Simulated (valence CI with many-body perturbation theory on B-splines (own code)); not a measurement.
**Mt¹⁰⁴⁺: calculated level list**

Calculated by relativistic CI+MBPT: three valence electrons over a frozen Dirac-Fock core [He], radial functions for each j: 11 s, 11 p, 10 d, 8 f, 5 g, 2 h, with the one-electron correlation potential Σ1, the two-electron term Σ2, the three-electron term Σ3, Breit, model QED; selected CI, second order for the rest, scaled by the run's own slope (own B-spline code, finite nucleus).

No measured spectrum was set against this ion. As an estimate, large intervals hold to a few tenths of a per cent, small ones and those within an open d or f shell to about a per cent.

Levels 46 to 90 of 197, with energies above the lowest level, (2s^2 2p1/2) J=1/2. "Leading %" is the weight of the configuration and term that name the level; weights of strongly mixed levels are sums over their largest components and can fall short. In the jj column 3d3/2^4 stands for four electrons in 3d with j = 3/2. Lifetimes count E1, E2, E3, M1 and M2 decay at the calculated energies, and are blank where another channel may lead or the interval is too uncertain; long ones can be off by a factor of two.

| No. | Configuration | Term | J | E (eV) | Leading % | Leading jj | Lifetime | g |
| --- | --- | --- | --- | --- | --- | --- | --- | --- |
| 46 | 2s 2p 4s | 4P° | 1/2 | 38505 | 81 | 2s 2p1/2 4s (100 %) | 706 as | 2.248 |
| 47 | 2s 2p 4s | 4P° | 3/2 | 38541 | 56 | 2s 2p1/2 4s (100 %) | 681 as | 1.463 |
| 48 | 2s 2p 4p | 4D | 1/2 | 38553 | 69 | 2s 2p1/2 4p1/2 (100 %) | 685 as | 0.308 |
| 49 | 2s 2p 4s | 2P° | 1/2 | 38559 | 91 | 2s 2p1/2 4s (100 %) | 753 as | 0.677 |
| 50 | 2s 2p 4p | 4D | 3/2 | 38589 | 38 | 2s 2p1/2 4p1/2 (100 %) | 474 as | 1.018 |
| 51 | 2s 2p 4p | 4P | 1/2 | 38617 | 42 | 2s 2p1/2 4p1/2 (100 %) | 694 as | 1.728 |
| 52 | 2s 2p 3s | 4P° | 5/2 | 38794 | 100 | 2s 2p3/2 3s (100 %) | 663 as | 1.514 |
| 53 | 2s 2p 3s | 2P° | 3/2 | 38849 | 73 | 2s 2p3/2 3s (100 %) | 361 as | 1.338 |
| 54 | 2s 2p 3p | 2D | 5/2 | 38958 | 44 | 2s 2p3/2 3p1/2 (99 %) | 305 as | 1.248 |
| 55 | 2s 2p 3p | 4P | 3/2 | 38966 | 45 | 2s 2p3/2 3p1/2 (100 %) | 751 as | 1.566 |
| 56 | 2s 2p 3s | 2P° | 1/2 | 38971 | 89 | 2s 2p3/2 3s (100 %) | 270 as | 0.805 |
| 57 | 2s 2p 3s | 2P° | 3/2 | 38992 | 83 | 2s 2p3/2 3s (100 %) | 462 as | 1.336 |
| 58 | 2p2 4s | 4P | 1/2 | 39073 | 44 | 2p1/2^2 4s (98 %) | 760 as | 1.971 |
| 59 | 2p2 4p | 2P° | 1/2 | 39116 | 48 | 2p1/2^2 4p1/2 (98 %) | 360 as | 0.636 |
| 60 | 2s 2p 3p | 2P | 1/2 | 39120 | 45 | 2s 2p3/2 3p1/2 (98 %) | 244 as | 1.250 |
| 61 | 2s 2p 3p | 2D | 3/2 | 39121 | 60 | 2s 2p3/2 3p1/2 (99 %) | 337 as | 0.931 |
| 62 | 2p2 3s | 4P | 3/2 | 39302 | 88 | 2p1/2 2p3/2 3s (99 %) | 551 as | 1.608 |
| 63 | 2p2 3s | 2D | 5/2 | 39312 | 66 | 2p1/2 2p3/2 3s (99 %) | 509 as | 1.248 |
| 64 | 2p2 3s | 2P | 1/2 | 39320 | 65 | 2p1/2 2p3/2 3s (98 %) | 304 as | 1.256 |
| 65 | 2p2 3s | 2D | 3/2 | 39327 | 63 | 2p1/2 2p3/2 3s (99 %) | 319 as | 0.891 |
| 66 | 2p2 3p | 4P° | 1/2 | 39396 | 50 | 2p1/2 2p3/2 3p1/2 (100 %) | 175 as | 1.699 |
| 67 | 2p2 3p | 4D° | 3/2 | 39398 | 52 | 2p1/2 2p3/2 3p1/2 (100 %) | 175 as | 1.072 |
| 68 | 2p2 3p | 2F° | 5/2 | 39403 | 51 | 2p1/2 2p3/2 3p1/2 (100 %) | 175 as | 0.981 |
| 69 | 2s2 4p | 2P° | 3/2 | 39455 | 98 | 2s^2 4p3/2 (98 %) | 3.90 fs | 1.313 |
| 70 | 2s2 4d | 2D | 3/2 | 39488 | 98 | 2s^2 4d3/2 (98 %) | 234 as | 0.779 |
| 71 | 2p2 3p | 2P° | 3/2 | 39524 | 44 | 2p1/2 2p3/2 3p1/2 (99 %) | 175 as | 1.250 |
| 72 | 2s2 4d | 2D | 5/2 | 39752 | 97 | 2s^2 4d5/2 (97 %) | 293 as | 1.182 |
| 73 | 2s 2p 4p | 4P | 3/2 | 39762 | 32 | 2s 2p1/2 4p3/2 (100 %) | 1.91 fs | 1.376 |
| 74 | 2s2 4f | 2F° | 5/2 | 39766 | 98 | 2s^2 4f5/2 (98 %) | 537 as | 0.838 |
| 75 | 2s 2p 4d | 4F° | 3/2 | 39790 | 56 | 2s 2p1/2 4d3/2 (100 %) | 467 as | 0.686 |
| 76 | 2s 2p 4p | 2D | 5/2 | 39801 | 44 | 2s 2p1/2 4p3/2 (99 %) | 3.40 fs | 1.270 |
| 77 | 2s 2p 4p | 2D | 3/2 | 39803 | 41 | 2s 2p1/2 4p3/2 (100 %) | 1.08 fs | 1.222 |
| 78 | 2s 2p 4p | 2P | 1/2 | 39805 | 45 | 2s 2p1/2 4p3/2 (100 %) | 795 as | 1.383 |
| 79 | 2s 2p 4d | 2F° | 5/2 | 39827 | 40 | 2s 2p1/2 4d3/2 (100 %) | 926 as | 0.952 |
| 80 | 2s 2p 4d | 2D° | 3/2 | 39834 | 29 | 2s 2p1/2 4d3/2 (100 %) | 230 as | 0.990 |
| 81 | 2s 2p 4d | 4D° | 1/2 | 39838 | 51 | 2s 2p1/2 4d3/2 (100 %) | 188 as | 0.493 |
| 82 | 2s2 4f | 2F° | 7/2 | 39887 | 98 | 2s^2 4f7/2 (98 %) | 575 as | 1.124 |
| 83 | 2s 2p 4d | 4D° | 5/2 | 40056 | 28 | 2s 2p1/2 4d5/2 (100 %) | 292 as | 1.232 |
| 84 | 2s 2p 4f | 4G | 5/2 | 40067 | 42 | 2s 2p1/2 4f5/2 (100 %) | 540 as | 0.842 |
| 85 | 2s 2p 4d | 2F° | 7/2 | 40092 | 44 | 2s 2p1/2 4d5/2 (100 %) | 296 as | 1.189 |
| 86 | 2s 2p 4d | 2F° | 5/2 | 40098 | 36 | 2s 2p1/2 4d5/2 (100 %) | 290 as | 1.131 |
| 87 | 2s 2p 4d | 2P° | 3/2 | 40101 | 40 | 2s 2p1/2 4d5/2 (100 %) | 288 as | 1.167 |
| 88 | 2s 2p 4f | 2G | 7/2 | 40105 | 42 | 2s 2p1/2 4f5/2 (100 %) | 551 as | 0.943 |
| 89 | 2s 2p 4f | 4G | 5/2 | 40107 | 32 | 2s 2p1/2 4f5/2 (100 %) | 537 as | 0.875 |
| 90 | 2s 2p 4f | 4F | 3/2 | 40109 | 45 | 2s 2p1/2 4f5/2 (100 %) | 527 as | 0.689 |

Cost: the run behind this took 42 s (wall time) on one thread of AMD EPYC 9R45 (Zen 5). The host was shared with other jobs.
